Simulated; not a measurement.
Two members of one family (Series SiCl3X), computed with an electronic-structure code in the gas phase. The two geometries come from different levels. Binding counts from free atoms in the multiplicity of their measured ground term, without zero-point energy. The structures are stationary points that may keep the symmetry of their start.

First: Si(OH)Cl3 (singlet, charge 0, r2SCAN-D4/def2-SVP geometry).

Cartesian coordinates in Å:
```
Si -0.082 0.080 0.284
O -0.269 -0.717 -1.133
H 0.405 -0.594 -1.814
Cl -0.045 2.110 -0.001
Cl 1.663 -0.454 1.217
Cl -1.672 -0.425 1.448
```

| level | HOMO (eV) | LUMO (eV) | gap (eV) | binding per atom (eV) |
| --- | --- | --- | --- | --- |
| PBE-D4/def2-SVP | -7.67 | -0.86 | 6.80 | 3.72 |
| revPBE-D4/def2-TZVP | -7.84 | -1.17 | 6.67 | 3.66 |
| BLYP-D4/def2-TZVP | -7.71 | -1.20 | 6.51 | 3.64 |
| PBE0-D4/def2-TZVP | -9.34 | -0.27 | 9.07 | 3.69 |
| LC-ωPBE/def2-TZVP | -12.17 | 2.12 | 14.29 | 3.65 |

Second: Si(SH)Cl3 (singlet, charge 0, PBE0-D4/def2-SVP geometry).

Cartesian coordinates in Å:
```
Si 0.186 0.224 -0.306
S -1.443 -0.088 1.005
H -0.891 -1.189 1.564
Cl -0.278 1.879 -1.404
Cl 0.486 -1.366 -1.559
Cl 1.941 0.540 0.699
```

Question: What does the change do? Estimate second minus first.

Answer: 
```csv
level,Δ HOMO (eV),Δ LUMO (eV),Δ gap (eV),Δ binding per atom (eV)
PBE-D4/def2-SVP,0.88,-0.43,-1.31,-0.42
revPBE-D4/def2-TZVP,0.96,-0.42,-1.38,-0.40
BLYP-D4/def2-TZVP,0.97,-0.37,-1.34,-0.44
PBE0-D4/def2-TZVP,1.12,-0.45,-1.57,-0.40
LC-ωPBE/def2-TZVP,1.18,-0.47,-1.65,-0.44
```

Time and hardware: 16 timed runs behind this (inputs of 6 atoms) took 0.3 to 29 s of wall time each (median 2.5 s), on 2 to 4 threads of AMD EPYC 9R45 or Arm Neoverse V2. For example: PBE-D4/def2-SVP single point (2 runs), 0.3 to 1.1 s each on 2 to 4 threads; r2SCAN-D4/def2-SVP relaxation, 23 s on 2 threads. Each time covers all that its run computed. The hosts were shared with other jobs. The program was a development build.
